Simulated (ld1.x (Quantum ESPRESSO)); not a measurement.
Ga: TM pseudisation with PBE, scalar-relativistic reference atom.

Input for ld1.x (Quantum ESPRESSO) 7.5:

```
&input
   title='Ga', zed=31., rel=1, dft='PBE', iswitch=3,
   config='[Ar] 3d10 4s2 4p1',
   nld=2, rlderiv=1.95, eminld=-3.0, emaxld=5.0, deld=0.02
 /
 &inputp
   pseudotype=2, tm=.true., lloc=-1, rcloc=1.40,
   nlcc=.false.,
   file_pseudopw='Ga.UPF', file_wfcaegen='ae.wfc', file_wfcncgen='nc.wfc', file_beta='beta', file_chi='chi'
 /
2
4S  1  0   2.00   0.00  1.80  1.80  0.0
4P  2  1   1.00   0.00  1.80  1.80  0.0
 &test
   configts(1)='4s2 4p1'
 /
```

Command:

```bash
ld1.x < Ga.in > Ga.out
```

The program printed (shortened: banner, matrices, multipoles, cross overlaps and the repeated all-electron block are left out):

```
Program LD1 v.7.5
     --------------------------- All-electron run ----------------------------

     Ga
     scalar relativistic calculation

     atomic number is 31.00
     dft =PBE   lsd =0 sic =0 latt =0  beta=0.20 tr2=1.0E-14
     Exchange-correlation= PBE
                           (   1   4   3   4   0   0   0)
     mesh =1205 r(mesh) = 101.09016 a.u. xmin = -7.00 dx = 0.01250
     1 Ry =  13.60569312 eV, c = 137.03599908

     n l     nl                  e(Ry)          e(Ha)          e(eV)
     1 0     1S 1( 2.00)      -751.8885      -375.9443    -10229.9645
     2 0     2S 1( 2.00)       -92.7792       -46.3896     -1262.3250
     2 1     2P 1( 6.00)       -80.7630       -40.3815     -1098.8366
     3 0     3S 1( 2.00)       -10.8870        -5.4435      -148.1258
     3 1     3P 1( 6.00)        -7.2660        -3.6330       -98.8592
     3 2     3D 1(10.00)        -1.4078        -0.7039       -19.1544
     4 0     4S 1( 2.00)        -0.6577        -0.3288        -8.9483
     4 1     4P 1( 1.00)        -0.1896        -0.0948        -2.5791

     final scf error:  1.8E-15 reached in  28 iterations

     Etot =   -3887.879138 Ry,   -1943.939569 Ha,  -52897.290452 eV

     Ekin =    3953.977613 Ry,    1976.988806 Ha,   53796.606017 eV
     Encl =   -9369.232565 Ry,   -4684.616282 Ha, -127474.903073 eV
     Eh   =    1678.315257 Ry,     839.157629 Ha,   22834.642352 eV
     Exc  =    -150.939443 Ry,     -75.469722 Ha,   -2053.635748 eV

     normalization and overlap integrals

     s(1S/1S) =  1.000000  <r> =   0.0486  <r2> =    0.0032  r(max) =   0.0319
     s(2S/2S) =  1.000000  <r> =   0.2178  <r2> =    0.0560  r(max) =   0.1833
     s(2P/2P) =  1.000000  <r> =   0.1907  <r2> =    0.0446  r(max) =   0.1464
     s(3S/3S) =  1.000000  <r> =   0.6518  <r2> =    0.4906  r(max) =   0.5647
     s(3P/3P) =  1.000000  <r> =   0.6791  <r2> =    0.5442  r(max) =   0.5647
     s(3D/3D) =  1.000000  <r> =   0.8106  <r2> =    0.8629  r(max) =   0.5305
     s(4S/4S) =  1.000000  <r> =   2.3423  <r2> =    6.3902  r(max) =   1.8984
     s(4P/4P) =  1.000000  <r> =   3.4262  <r2> =   14.2371  r(max) =   2.5307

     ------------------------ End of All-electron run ------------------------

     --------------------- Generating NC pseudopotential ---------------------

      Generating local potential from pseudized AE potential:
      Matching radius rcloc =   1.4000

      Local pseudo, rcloc= 1.406 Estimated cut-off energy=    12.48 Ry

      Wfc   4S  rcut= 1.806  Using Troullier-Martins method

      Wfc   4P  rcut= 1.806  Using Troullier-Martins method

     ------------------- End of pseudopotential generation -------------------

     Computing logarithmic derivative in   1.95870
     Computing logarithmic derivative in   1.95870
     Computing the partial wave expansion
     R is outside the sphere for l=    0 j= 0.00
     R is outside the sphere for l=    1 j= 0.00

     ---------------------- Testing the pseudopotential ----------------------

     Ga
     scalar relativistic calculation

     atomic number is 31.00   valence charge is  3.00
     dft =PBE   lsd =0 sic =0 latt =0  beta=0.20 tr2=1.0E-14
     mesh =1205 r(mesh) = 101.09016 xmin = -7.00 dx = 0.01250

     n l     nl             e AE (Ry)        e PS (Ry)    De AE-PS (Ry)
     1 0     4S   1( 2.00)       -0.65769       -0.65769        0.00000
     2 1     4P   1( 1.00)       -0.18956       -0.18956       -0.00000

     eps = 8.3E-16  iter =  9

     Etot =   -3887.879138 Ry,   -1943.939569 Ha,  -52897.290452 eV
     Etotps =    -4.190669 Ry,      -2.095334 Ha,     -57.016956 eV

     Ekin =       1.456810 Ry,       0.728405 Ha,      19.820912 eV
     Encl =      -8.748744 Ry,      -4.374372 Ha,    -119.032721 eV
     Ehrt =       3.051230 Ry,       1.525615 Ha,      41.514093 eV
     Ecxc =      -1.268482 Ry,      -0.634241 Ha,     -17.258579 eV
     Epseu=       1.318517 Ry,       0.659259 Ha,      17.939339 eV

     ---------------------- End of pseudopotential test ----------------------
```

Generation and configuration tests took about 1.9 s on one core of a shared server CPU.

Transferability test of the new file with ld1.x, input:

```
&input
   title='Ga', zed=31., rel=1, dft='PBE', iswitch=2,
   config='[Ar] 3d10 4s2 4p1'
 /
 &test
   file_pseudo='Ga.UPF', nconf=8,
   configts(1)='4s2 4p1',
   configts(2)='4s2 4p0',
   configts(3)='4s1 4p0',
   configts(4)='4s2 4p0.5',
   configts(5)='4s1 4p1',
   configts(6)='4s0 4p3',
   configts(7)='4s2 4p1.3',
   configts(8)='4s1 4p2'
 /
```

```bash
ld1.x < Ga.test.in > Ga.test.out
```

Pseudopotential blocks of its output, shortened (energy terms left out; the distinct warnings before each block abridged to one line each):

```
     ---------------------- Testing the pseudopotential ----------------------

     n l     nl             e AE (Ry)        e PS (Ry)    De AE-PS (Ry)
     1 0     4S   1( 2.00)       -0.65769       -0.65769        0.00000
     2 1     4P   1( 1.00)       -0.18956       -0.18956       -0.00000

     eps = 6.4E-17  iter =  6

     Etot =   -3887.879138 Ry,   -1943.939569 Ha,  -52897.290452 eV
     Etotps =    -4.190669 Ry,      -2.095335 Ha,     -57.016957 eV

     ---------------------- End of pseudopotential test ----------------------

          ---------------------- Testing the pseudopotential ----------------------

     n l     nl             e AE (Ry)        e PS (Ry)    De AE-PS (Ry)
     1 0     4S   1( 2.00)       -1.20034       -1.18015       -0.02019  !
     2 1     4P   1( 0.00)       -0.66647       -0.64856       -0.01791  !

     eps = 1.0E-14  iter = 48

     Etot =   -3887.461073 Ry,   -1943.730537 Ha,  -52891.602393 eV
     Etotps =    -3.778403 Ry,      -1.889201 Ha,     -51.407788 eV
     dEtot_ae =       0.418065 Ry
     dEtot_ps =       0.412266 Ry,   Delta E=       0.005798 Ry

     ---------------------- End of pseudopotential test ----------------------

          Warning: n=1, l=0 expected 0 nodes, found 1
     ---------------------- Testing the pseudopotential ----------------------

     n l     nl             e AE (Ry)        e PS (Ry)    De AE-PS (Ry)
     1 0     4S   1( 1.00)       -1.91606       -1.83062       -0.08544  !
     2 1     4P   1( 0.00)       -1.30377       -1.21413       -0.08964  !

     eps = 7.2E-15  iter = 36

     Etot =   -3885.908206 Ry,   -1942.954103 Ha,  -52870.474558 eV
     Etotps =    -2.275138 Ry,      -1.137569 Ha,     -30.954829 eV
     dEtot_ae =       1.970932 Ry
     dEtot_ps =       1.915531 Ry,   Delta E=       0.055401 Ry

     ---------------------- End of pseudopotential test ----------------------

          ---------------------- Testing the pseudopotential ----------------------

     n l     nl             e AE (Ry)        e PS (Ry)    De AE-PS (Ry)
     1 0     4S   1( 2.00)       -0.91338       -0.90875       -0.00464
     2 1     4P   1( 0.50)       -0.41320       -0.40906       -0.00414

     eps = 4.6E-15  iter =105

     Etot =   -3887.729917 Ry,   -1943.864958 Ha,  -52895.260192 eV
     Etotps =    -4.042281 Ry,      -2.021140 Ha,     -54.998033 eV
     dEtot_ae =       0.149221 Ry
     dEtot_ps =       0.148388 Ry,   Delta E=       0.000833 Ry

     ---------------------- End of pseudopotential test ----------------------

          ---------------------- Testing the pseudopotential ----------------------

     n l     nl             e AE (Ry)        e PS (Ry)    De AE-PS (Ry)
     1 0     4S   1( 1.00)       -1.28054       -1.25882       -0.02172  !
     2 1     4P   1( 1.00)       -0.73071       -0.71069       -0.02002  !

     eps = 9.6E-15  iter = 40

     Etot =   -3886.919219 Ry,   -1943.459609 Ha,  -52884.230082 eV
     Etotps =    -3.239439 Ry,      -1.619719 Ha,     -44.074808 eV
     dEtot_ae =       0.959920 Ry
     dEtot_ps =       0.951230 Ry,   Delta E=       0.008689 Ry

     ---------------------- End of pseudopotential test ----------------------

          ---------------------- Testing the pseudopotential ----------------------

     n l     nl             e AE (Ry)        e PS (Ry)    De AE-PS (Ry)
     1 0     4S   1( 0.00)       -0.80735       -0.80043       -0.00692  !
     2 1     4P   1( 3.00)       -0.29537       -0.29564        0.00027

     eps = 6.1E-15  iter = 19

     Etot =   -3886.896388 Ry,   -1943.448194 Ha,  -52883.919461 eV
     Etotps =    -3.214321 Ry,      -1.607160 Ha,     -43.733064 eV
     dEtot_ae =       0.982750 Ry
     dEtot_ps =       0.976348 Ry,   Delta E=       0.006402 Ry

     ---------------------- End of pseudopotential test ----------------------

          ---------------------- Testing the pseudopotential ----------------------

     n l     nl             e AE (Ry)        e PS (Ry)    De AE-PS (Ry)
     1 0     4S   1( 2.00)       -0.52577       -0.52572       -0.00005
     2 1     4P   1( 1.30)       -0.07511       -0.07533        0.00022

     eps = 7.8E-15  iter = 29

     Etot =   -3887.918382 Ry,   -1943.959191 Ha,  -52897.824395 eV
     Etotps =    -4.229954 Ry,      -2.114977 Ha,     -57.551462 eV
     dEtot_ae =      -0.039244 Ry
     dEtot_ps =      -0.039285 Ry,   Delta E=       0.000041 Ry

     ---------------------- End of pseudopotential test ----------------------

          Warning: convergence not achieved
     ---------------------- Testing the pseudopotential ----------------------

     n l     nl             e AE (Ry)        e PS (Ry)    De AE-PS (Ry)
     1 0     4S   1( 1.00)       -0.73819       -0.73576       -0.00243
     2 1     4P   1( 2.00)       -0.24611       -0.24663        0.00053

     eps = 1.9E-04  iter =201

     Etot =   -3887.398627 Ry,   -1943.699314 Ha,  -52890.752772 eV
     Etotps =    -3.711525 Ry,      -1.855763 Ha,     -50.497874 eV
     dEtot_ae =       0.480511 Ry
     dEtot_ps =       0.479144 Ry,   Delta E=       0.001367 Ry

     ---------------------- End of pseudopotential test ----------------------
```
